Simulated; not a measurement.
Reactions of C2H8OSi2 (`CC(=O)[SiH2][SiH3]`).

Computed with an electronic-structure code on PBE0-D4/def2-TZVP structures; ΔE is electronic, products minus reactants. CCSD(T)/CBS is the MP2 limit (def2-TZVPP, def2-QZVPP) plus CCSD(T) − MP2 in def2-TZVPP, frozen cores. This one scheme is used for every species, atoms too. For atomizations the MP2-based limit and the directly extrapolated one differ by several kJ/mol either way, and by 10 to 25 for some Ge, Se and Sn compounds, so smaller differences from it don't rank the levels. Functionals use def2-TZVPP. B3LYP here is the variant with VWN-RPA as its local correlation; programs differ in this. No spin–orbit coupling; open shells (•) take unrestricted orbitals. Spin–orbit coupling would lower the free atoms: a little for C, O, Si. Each species was taken in one conformer, which may not be the lowest.

```
                                                                            reaction  B3LYP-D4 (kJ/mol)  r2SCAN-D4 (kJ/mol)  CCSD(T)/CBS(def2) (kJ/mol)
                       `CC(=O)[SiH2][SiH3]` + `COCN` → `COCN[SiH3]` + `CC(=O)[SiH3]`                -38                 -30                         -38
`CC(=O)[SiH2][SiH3]` + `[NH2][AlH][OH]` → `[NH2][AlH][O][SiH2][SiH3]` + acetaldehyde               -124                -118                        -122
                                     `CC(=O)[SiH2][SiH3]` → 2 C• + 8 H• + O• + 2 Si•               4582                4591                        4578
`CC(=O)[SiH2][SiH3]` + `[CH3][AlH][OH]` → `[CH3][AlH][O][SiH2][SiH3]` + acetaldehyde               -121                -115                        -120
     `CC(=O)[SiH2][SiH3]` + `CC(=N)[SiH3]` → `C/C([SiH3])=N\[SiH3]` + `CC(=O)[SiH3]`                -23                 -14                         -18
                                           `CC(=O)[SiH2][SiH3]` → `C=C[SiH2]O[SiH3]`               -221                -210                        -235
                        `CC(=O)[SiH2][SiH3]` → `O=C[SiH2][SiH3]` + `[CH2]` (triplet)                465                 453                         471
                                          `CC(=O)[SiH2][SiH3]` → `C1O[SiH2]C[SiH2]1`               -160                -169                        -180
                                          `CC(=O)[SiH2][SiH3]` → `COC1[SiH2][SiH2]1`                157                 145                         148
                       `CC(=O)[SiH2][SiH3]` + `SS` → `[SiH3][SiH2]SS` + acetaldehyde                -74                 -74                         -77
```

Largest T1 diagnostic: 0.016, for `O=C[SiH2][SiH3]`.

Wall times of runs on species here (3 to 14 atoms): PBE0-D4/def2-TZVPP single point (18 runs), 0.5 to 6 s each on 2 to 4 threads; r2SCAN-D4/def2-TZVPP single point (18 runs), 0.91 to 8.5 s each on 2 to 4 threads; CCSD(T)/def2-QZVPP single point (4 runs), 4.5 to 47 s each on 2 threads, plus one NVIDIA H100 GPU for 2 of the runs; MP2/def2-QZVPP single point (13 runs), 11 to 41 s each on 2 to 4 threads; CCSD(T)/def2-TZVPP single point (18 runs), 1 s to 18 min each on 2 to 4 threads, plus one NVIDIA H100 GPU for one of the runs; PBE0-D4/def2-TZVP vibrational analysis (14 runs), 1.9 s to 3.7 min each on 2 to 4 threads. They ran on various AMD EPYC, Arm Neoverse and Intel Xeon processors (where recorded). Some hosts and some GPUs were shared with other jobs. The program was a development build.
